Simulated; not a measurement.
Program: an electronic-structure code.

Input file:

```yaml
crystal:
  periodic: [false, false, false]
  atoms:
    - { symbol: C, position_ang: [-0.501246, -1.14227, 1.309315] }
    - { symbol: Si, position_ang: [0.638174, -0.735437, -0.152535] }
    - { symbol: C, position_ang: [0.266048, 1.072942, -0.741435] }
    - { symbol: O, position_ang: [-1.0484, 1.202167, -1.120229] }
    - { symbol: F, position_ang: [1.115082, 1.457977, -1.807931] }
    - { symbol: F, position_ang: [0.562626, 2.01184, 0.282384] }
    - { symbol: H, position_ang: [-0.312345, -2.155494, 1.676635] }
    - { symbol: H, position_ang: [-1.547911, -1.069728, 1.000817] }
    - { symbol: H, position_ang: [-0.330002, -0.437729, 2.128488] }
    - { symbol: H, position_ang: [2.089564, -0.746903, 0.223831] }
    - { symbol: H, position_ang: [0.408603, -1.620924, -1.340564] }
    - { symbol: H, position_ang: [-1.263193, 2.108359, -1.424876] }
basis:
  gaussian: { orbitals: "6-31G" }
hamiltonian:
  xc: pbe0
neb:
  order_check: false
  images: 5
  f_tol: 0.2
  max_iterations: 8
  initial_path: idpp
  final_atoms:
    - { symbol: C, position: [-0.6488228, -1.28412553, 1.09292588] }
    - { symbol: Si, position: [0.78840857, -0.59065399, 0.0664946] }
    - { symbol: C, position: [0.16330508, 0.97075101, -0.89579015] }
    - { symbol: O, position: [-0.31373756, 1.92119857, -0.02584004] }
    - { symbol: F, position: [-0.85246569, 0.62132911, -1.82506894] }
    - { symbol: F, position: [1.18392105, 1.52680583, -1.70534684] }
    - { symbol: H, position: [-0.33195911, -2.16672948, 1.65657224] }
    - { symbol: H, position: [-1.47791839, -1.56858791, 0.43849068] }
    - { symbol: H, position: [-1.00527521, -0.52703973, 1.79703398] }
    - { symbol: H, position: [1.94336164, -0.13383416, 0.90675536] }
    - { symbol: H, position: [1.26512859, -1.54732654, -0.98510408] }
    - { symbol: H, position: [-0.63694617, 2.72301283, -0.48722269] }
```

Launched with:

```bash
$ dft run input.yaml --threads 1 --pin off --max-ram 2048MiB --backend cpu --events-out ev --progress --plain --runs-dir out
```

Task: What happens when this is run?

Result: The input was rejected before any iteration.

```
Error: 12 input errors — fix all and re-run
  1. invalid value for `neb.final_atoms`: atom 0 takes position alone, and under basis.gaussian position_ang alone
  2. invalid value for `neb.final_atoms`: atom 1 takes position alone, and under basis.gaussian position_ang alone
  3. invalid value for `neb.final_atoms`: atom 2 takes position alone, and under basis.gaussian position_ang alone
  4. invalid value for `neb.final_atoms`: atom 3 takes position alone, and under basis.gaussian position_ang alone
  5. invalid value for `neb.final_atoms`: atom 4 takes position alone, and under basis.gaussian position_ang alone
  6. invalid value for `neb.final_atoms`: atom 5 takes position alone, and under basis.gaussian position_ang alone
  7. invalid value for `neb.final_atoms`: atom 6 takes position alone, and under basis.gaussian position_ang alone
  8. invalid value for `neb.final_atoms`: atom 7 takes position alone, and under basis.gaussian position_ang alone
  9. invalid value for `neb.final_atoms`: atom 8 takes position alone, and under basis.gaussian position_ang alone
 10. invalid value for `neb.final_atoms`: atom 9 takes position alone, and under basis.gaussian position_ang alone
 11. invalid value for `neb.final_atoms`: atom 10 takes position alone, and under basis.gaussian position_ang alone
 12. invalid value for `neb.final_atoms`: atom 11 takes position alone, and under basis.gaussian position_ang alone
```

Timing: the PBE0/6-31G path search behind this (12 atoms in its input) lasted 0.01 s of wall time on one thread of Arm Neoverse V2. The host was shared with other jobs. The program was a development build.
